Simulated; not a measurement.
Values are calculated unless marked as measured or tabulated.
Species: the caesium ion Cs26+. Configuration: [Ar] 3d10 4s1 (the NIST ground configuration). Code: a radial shooting solver on a logarithmic mesh with Libxc functionals. Model: scalar-relativistic Kohn-Sham, r2SCAN, spin-polarised, spherical densities, finite nucleus; open shells are filled with parallel spins first (spin-orbit coupling, left out, can overturn this in heavy ions); meta-GGA in the generalised Kohn-Sham scheme; Fermi nuclear charge, rms radius 4.8041 fm.

Unscreened Slater integrals over Kohn-Sham orbitals (hartree). They are taken over the spin-up orbitals. Empty in this configuration: 4p.

\begin{tabular}{lr}
integral & value \\ \hline
F0(4s,4s) & 1.4715 \\
F0(4s,3d) & 1.8485 \\
G2(4s,3d) & 0.17334 \\
F0(4s,3p) & 1.8214 \\
G1(4s,3p) & 0.18025 \\
F0(4s,3s) & 1.8170 \\
G0(4s,3s) & 0.13614 \\
F0(4s,4p) & 1.4549 \\
G1(4s,4p) & 0.98976 \\
F0(3d,3d) & 3.4121 \\
F2(3d,3d) & 1.7281 \\
F4(3d,3d) & 1.1092 \\
F0(3d,3p) & 3.2129 \\
F2(3d,3p) & 1.5541 \\
G1(3d,3p) & 1.7355 \\
G3(3d,3p) & 1.1339 \\
F0(3d,3s) & 3.1896 \\
G2(3d,3s) & 1.3207 \\
F0(3d,4p) & 1.8240 \\
F2(3d,4p) & 0.51904 \\
G1(3d,4p) & 0.17081 \\
G3(3d,4p) & 0.17149 \\
F0(3p,3p) & 3.0938 \\
F2(3p,3p) & 1.5596 \\
F0(3p,3s) & 3.0715 \\
G1(3p,3s) & 2.0136 \\
F0(3p,4p) & 1.7970 \\
F2(3p,4p) & 0.55131 \\
G0(3p,4p) & 0.14845 \\
G2(3p,4p) & 0.18008 \\
F0(3s,3s) & 3.0556 \\
F0(3s,4p) & 1.7909 \\
G1(3s,4p) & 0.15719 \\
F0(4p,4p) & 1.4395 \\
F2(4p,4p) & 0.75617 \\
\end{tabular}

The calculation behind this took 0.19 s of wall time on one thread of Arm Neoverse N1. The host was shared with other jobs, which can slow a run.
